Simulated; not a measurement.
Reactions of BH5OS2Si (`[SiH3]OB(S)S`).

Gas-phase electronic energies from the program, PBE0-D4/def2-TZVP geometries. CBS: MP2 limit from def2 TZ/QZ plus the TZ coupled-cluster correction, frozen cores. This one scheme is used for every species, atoms too. Functionals use def2-TZVPP. No spin–orbit coupling; open shells (•) take unrestricted orbitals. Spin–orbit coupling would lower the free atoms: a little for B, O, S, Si. def2 core potentials past Kr. For Hf outer-core shells are correlated without core-valence functions, so the limit isn't a true one: a few kJ/mol of doubt a bond, and 10 to 20 or more in all where bonds break to atoms. One conformer a species, not always the lowest.

```
                                                                                reaction  B2PLYP (kJ/mol)  PBE0-D4 (kJ/mol)  MP2/CBS(def2) (kJ/mol)  ωB97M-V (kJ/mol)
`[SiH3]OB(S)S` + `[OH][Hf]([Cl])([Cl])[Cl]` → `[SiH3][O][Hf]([Cl])([Cl])[Cl]` + `OB(S)S`              -24               -22                     -22               -21
                                             `[SiH3]OB(S)S` + H₂O → `OB(S)S` + `O[SiH3]`                1                 4                       9                 2
                                            `[SiH3]OB(S)S` + HCl → `[SiH3]OB(S)Cl` + H₂S              -22               -18                     -19               -22
                                                 `[SiH3]OB(S)S` + H₂ → `[SiH3]OBS` + H₂S               39                48                      55                43
                                            `[SiH3]OB(S)S` → B• + 5 H• + O• + 2 S• + Si•             3456              3490                    3567              3530
                                          `[SiH3]OB(S)S` + CH₃OH → `COB(S)O[SiH3]` + H₂S              -68               -59                     -59               -69
                                                    `[SiH3]OB(S)S` → `OB(S)S` + `[SiH2]`              322               327                     347               318
                                   `[SiH3]OB(S)S` + `CCOC=O` → `CB(S)O[SiH3]` + `O=COCS`               78                79                      82                76
                                             `[SiH3]OB(S)S` + NH₃ → `NB(S)S` + `O[SiH3]`               19                17                      19                18
                               `[SiH3]OB(S)S` + `COB(S)OC` → `COB(S)S` + `COB(S)O[SiH3]`               -2                -3                      -2                -2
```

(1) Give the CCSD(T)/CBS values in the same order. (An estimate is asked.)

Largest T1 diagnostic: 0.015, for `O=COCS`.

Answers

(1) The program gave: -22, 8, -19, 45, 3504, -65, 325, 79, 21, -2 kJ/mol.

Wall times of runs on species here (2 to 13 atoms): PBE0-D4/def2-TZVPP single point (21 runs), 0.05 to 7.5 s each on 2 to 4 threads, plus one NVIDIA H100 GPU for 3 of the runs; CCSD(T)/def2-TZVPP single point (21 runs), 0.1 s to 3.6 min each on 2 to 4 threads, plus one NVIDIA H100 GPU for 7 of the runs; wB97M-V/def2-TZVPP single point (21 runs), 0.15 to 20 s each on 2 to 4 threads, plus one NVIDIA H100 GPU for 3 of the runs; PBE0-D4/def2-TZVP vibrational analysis (15 runs), 0.15 s to 3.1 min each on 2 to 4 threads, plus one NVIDIA H100 GPU for one of the runs. They ran on various AMD EPYC and Arm Neoverse processors (where recorded). Some hosts and some GPUs were shared, and the program was a development build.
